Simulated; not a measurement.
Someone meant to run PBE/3-21G run with an electronic-structure code on HGa, triplet, at a GFN2-xTB geometry (such geometries of metal compounds can be far from the true shape) (the spin is typed, not shown lowest).

Here is a job for the program.
Input:
```yaml
crystal:
  periodic: [false, false, false]
  atoms:
    - {symbol: Ga, position_ang: [-0.00000000, -0.00000000, -0.05376744]}
    - {symbol: H, position_ang: [0.00000000, 0.00000000, 1.66679062]}
basis:
  gaussian:
    orbitals: 3-21G.json
hamiltonian:
  xc: pbe
```
The basis file holds 3-21G in the JSON format of the Basis Set Exchange.

It wrote (shortened):

```
Functional definition: PBE
221 factors; integrals over basis functions are off by at most 2.3e-4 eV
mean field evaluation 1: about -52126.8718 eV, gradient 9.7e0 eV
mean field evaluation 2: about -52126.8837 eV, gradient 8.4e0 eV
mean field evaluation 4: about -52127.3274 eV, gradient 6.1e-2 eV
mean field evaluation 8: about -52127.3251 eV, gradient 2.1e-5 eV
mean field -52127.32509972 eV, -1915.6438642445 hartree, gradient 7.3e-5 eV, S^2 0.000000; 0 other end points of the search recorded, 0 dependent functions left out
reference -52127.32512830 eV, -1915.6438652951 hartree; 16, 16 occupied and 9, 9 virtual orbitals, 221 factors
Total energy: -52127.32512830 eV, -1915.6438652951 hartree
```

**Question.** What went wrong, and how is it mended?

**Answer.** The magnetization block was left out for an open shell. The run ends without an error, but with the wrong result: -1915.64387 Eh against -1915.57182 Eh for the correct input (-45.21 kcal/mol). Signs: <S^2> 0.00 in place of 2.00. Mend: spin_polarized with the unpaired electrons.
```diff
   xc: pbe
+magnetization: {spin_polarized: true, initial_magnetization: 2}
```
